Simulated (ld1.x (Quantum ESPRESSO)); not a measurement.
# PBE TM dataset for Ac (Z = 89), non-relativistic all-electron reference.

```
Element                 : Ac
Generator               : ld1.x (Quantum ESPRESSO) 7.5
Type                    : norm-conserving Troullier–Martins (Kleinman–Bylander form)
Functional              : PBE
Relativity              : non-relativistic
Frozen core             : [Rn]
Valence charge          : 3
Reference configuration : 5f0 6d1 7s2 7p0
Partial waves           : 7p (bound, empty): rc 3.40 bohr; 6d (bound): rc 2.95 bohr; 5f (bound, empty): rc 1.80 bohr; 7s (bound): rc 3.65 bohr
Local potential         : the s channel
Core correction         : Bessel-smoothed model core, default radius (core density twice the valence density)
```

What the tests gave:

| Item | Value |
| --- | --- |
| Cutoffs needed | 8 Ry and 10 Ry (the cutoffs (Ry, on a coarse ladder) from which the occupation-weighted sum of valence levels, in a spherical-Bessel basis at the reference potential, stays within 10 and 1 mRy of its value at 400 Ry) The cutoffs count occupied waves only; the empty 5f level needs 70 Ry at the loose tolerance. |
| Ghost test | ghost state, extra bound levels that the all-electron valence spectrum of the same l lacks: p at -20.9 eV; a true bound ghost makes a file unfit for plane-wave use (spherical-Bessel basis up to 400 Ry, 20 bohr box) |
| Configuration tests | 1 of 7 tests not solved or not reliable; not counted: 5f1 6d1 7s0 7p0 (solver errors, printed error -999 meV) |

Generation and tests took about 1.7 s on one core of a shared server CPU.
